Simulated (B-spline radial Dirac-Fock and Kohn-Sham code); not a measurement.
How the binding energies of Pu⁵⁹⁺ add up

System: Pu⁵⁹⁺, 1s2 2s2 2p6 3s2 3p6 3d10 4s2 4p5; nuclear rms radius 5.8948 fm (A = 244).

Input of the calculation (task.json; shells as n, l, electrons):

```json
{"items": [{
  "Z": 94,
  "q": 59,
  "cfg": [[1, 0, 2], [2, 0, 2], [2, 1, 6], [3, 0, 2], [3, 1, 6], [3, 2, 10], [4, 0, 2], [4, 1, 5]],
  "A": 244,
  "rrms": 5.8948,
  "do": ["binding"]
}]}
```

Launch: `python xray_run.py task.json out`

These are calculated numbers from an atomic code on a B-spline grid; the model is Dirac-Fock ΔSCF + Breit + QED. The model has no electron correlation. Energies are counted from the vacuum level. Not every subshell is listed.

All terms are in eV, carry their sign (relaxation lowers the binding energy) and add up to the binding energy; ⟨r⟩ is the mean radius of the orbital in the initial state.

```
subshell  −ε (Koopmans)  relaxation    Gaunt  retardation      QED  binding energy  ⟨r⟩ (bohr)
      1s       126155.3      -65.31  -576.75        56.37  -276.77        125292.8       0.013
      2s        26732.7      -24.99   -72.59         5.84   -46.58         26594.4       0.055
   2p1/2        25900.3      -30.37  -119.56        11.02    -4.17         25757.2       0.044
      3s         9291.4       -5.46   -16.31         1.47   -11.33          9259.7       0.140
   3p1/2         8923.1       -6.41   -26.01         2.12    -1.39          8891.4       0.132
   3d3/2         7323.7       -6.83   -12.12         1.23     0.73          7306.7       0.128
   3d5/2         7115.0       -6.21    -8.83         1.35     0.22          7101.5       0.133
      4s         4439.5       -0.68    -5.59         0.61    -3.77          4430.1       0.281
      4p         4035.5       -0.68    -6.52         1.27    -0.56               ?       0.301
```

Problem. Which binding energy belongs in the row of 4p?

Solution. 4029.0 eV, the sum of the terms in that row (to rounding).

For the deepest level, K (1s), the Breit terms make up -0.415 % of the binding energy, QED -0.221 % and orbital relaxation -0.052 %.

Spin-orbit splittings: 3d 205.2 eV.

Going to the tabulated ground configuration of the next ion removes an electron from N2,3 (4p), computed at 4029.0 eV. NIST lists 3911 ± 7 eV as the ionisation energy of this species (theoretical), -118.00 eV from the computed value. Where a p, d or f shell is open in either ion the computed value averages over both j values and all terms, while the table refers to the lowest levels; that difference holds spin-orbit splitting (largest in heavy or highly charged ions), term energies where several electrons share open shells, and correlation, and it can reach 10 % or more.
